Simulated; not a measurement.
Reactions of `CB(F)C[SiH3]`.

Isolated molecules relaxed with PBE0-D4/def2-TZVP; ΔE leaves out vibrations. CCSD(T)/CBS is the MP2 limit (def2-TZVPP, def2-QZVPP) plus CCSD(T) − MP2 in def2-TZVPP, frozen cores. This one scheme is used for every species, atoms too. For atomizations the MP2-based limit and the directly extrapolated one differ by several kJ/mol either way, and by 10 to 25 for some Ge, Se and Sn compounds, so smaller differences from it don't rank the levels. DFT in def2-TZVPP. Open shells (•) are unrestricted, without spin–orbit coupling. Spin–orbit coupling would lower the free atoms: a little for B, C, F, Si. Bonds to Sc are less sure, by a few kJ/mol each and by 10 to 20 or more in all where they break to atoms, as the def2 sets lack core-valence functions. Scalar relativity is left out up to krypton. One conformer a species, not always the lowest.

```
                                                                      reaction  ωB97M-V (kJ/mol)  PBE0-D4 (kJ/mol)  CCSD(T)/CBS(def2) (kJ/mol)
  `CB(F)C[SiH3]` + `C[O][Sc]([OH])[Cl]` → `C[O][Sc]([Cl])[O][SiH3]` + `CB(C)F`               -98               -93                        -104
                             `CB(F)C[SiH3]` + SiH₄ → `FB([SiH3])C[SiH3]` + CH₄                35                26                          31
`CB(F)C[SiH3]` + `[CH2]1O[SiH2][AlH]1` → `[SiH3][SiH]1O[CH2][AlH]1` + `CB(C)F`                 7                -6                           3
                              `CB(F)C[SiH3]` → `FBC[SiH3]` + `[CH2]` (triplet)               494               490                         489
                                   `CB(F)C[SiH3]` + H₂S → `CB(S)C[SiH3]` + H–F                68                56                          57
                                       `CB(F)C[SiH3]` + H₂ → `FBC[SiH3]` + CH₄               -13               -12                         -14
                                   `CB(F)C[SiH3]` + H–F → `FB(F)C[SiH3]` + CH₄              -154              -148                        -148
                                  `CB(F)C[SiH3]` → B• + 2 C• + F• + 8 H• + Si•              4925              4911                        4900
                                 `CB(F)C[SiH3]` + `C=N` → `C=NC[SiH3]` + `CBF`                87                85                          86
                                          `CB(F)C[SiH3]` → `CB(C)F` + `[SiH2]`               240               256                         244
```

Largest T1 diagnostic: 0.015, for `C[O][Sc]([OH])[Cl]`.

Wall-clock times of runs on species here (2 to 14 atoms): PBE0-D4/def2-TZVPP single point (20 runs), 0.05 to 13 s each on 2 to 4 threads, plus one NVIDIA H100 GPU for one of the runs; CCSD(T)/def2-QZVPP single point (9 runs), 0.15 to 21 s each on 2 threads, plus one NVIDIA H100 GPU for one of the runs; CCSD(T)/def2-TZVPP single point (20 runs), 0.1 s to 15 min each on 2 to 4 threads, plus one NVIDIA H100 GPU for one of the runs; PBE0-D4/def2-TZVP vibrational analysis (17 runs), 0.15 s to 3.5 min each on 2 to 4 threads, plus one NVIDIA H100 GPU for one of the runs. They ran on various AMD EPYC, Arm Neoverse and Intel Xeon processors (where recorded). Some hosts and some GPUs were shared, so the times are rough. The program was a development build.
